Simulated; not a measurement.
Task: Fr2+, configuration [Hg] 6p5 (the NIST ground configuration). Calculated with a radial shooting solver on a logarithmic mesh with Libxc functionals: Dirac Kohn-Sham, LDA (Slater exchange, Perdew-Zunger correlation), spin-unpolarised, spherical densities, point nucleus; open shells are shared between the two j in proportion to 2j + 1. Some entries of the table are withheld. Estimate them.

orbital,occ.,eigenvalue (eV),r(max) (bohr)
1s1/2,2,-101151.2,(1)
2s1/2,2,-18500.13,0.05277
2p1/2,2,-17808.03,0.03816
2p3/2,4,-14900.82,0.04647
3s1/2,2,-4574.339,0.1486
3p1/2,2,-4260.405,0.1380
3p3/2,4,-3600.823,0.1547
3d3/2,4,-3093.075,0.1194
3d5/2,6,-2955.585,0.1239
4s1/2,2,-1117.930,0.3322
4p1/2,2,-979.2146,0.3288
4p3/2,4,-812.0875,0.3619
4d3/2,4,-588.1305,0.3509
4d5/2,6,-557.0442,0.3608
4f5/2,6,-263.9322,0.3117
4f7/2,8,-256.3076,0.3161
5s1/2,2,-237.1857,0.7043
5p1/2,2,-186.1308,0.7303
5p3/2,4,-150.0295,0.8041
5d3/2,4,-76.4933,(2)
5d5/2,6,-71.4836,(3)
6s1/2,2,-43.9757,1.570
6p1/2,1.66667,-30.7840,1.750
6p3/2,3.33333,-25.6556,1.961
7s1/2,0,-12.1958,3.695
5f5/2,0,-7.1981,1.701
5f7/2,0,-7.0256,1.777

Result: 
(1) 1s1/2 r(max) (bohr): 0.008947
(2) 5d3/2 r(max) (bohr): 0.8933
(3) 5d5/2 r(max) (bohr): 0.9197

Time and hardware: the calculation behind this needed 0.22 s of wall time on one thread (processor not recorded).
